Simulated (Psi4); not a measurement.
Psi4 was given this input for sulfur trioxide with one S–O bond stretched to 1.3 times its relaxed length (the symmetric molecule has no dipole moment):
```
memory 2 GB

molecule {
0 1
O    -0.69178694   -1.23678958   -0.04601210
S    -0.00000000    0.00000000   -0.00000000
O    -0.72514024    1.21840142   -0.00209182
O     1.84200535    0.02390462    0.06253510
}

set {
  basis 6-31g
}

energy('pbe')
print_variables()
```

Q: What number of basis functions does PBE/6-31G (Psi4) give?

A: 40

Q: Give the dipole moment at the level PBE/6-31G.

A: 0.91 D

Q: What nuclear repulsion energy does PBE/6-31G give?

A: 169.9996 Eh

Q: What is the computed total energy (PBE/6-31G)?

A: -623.0499 Eh
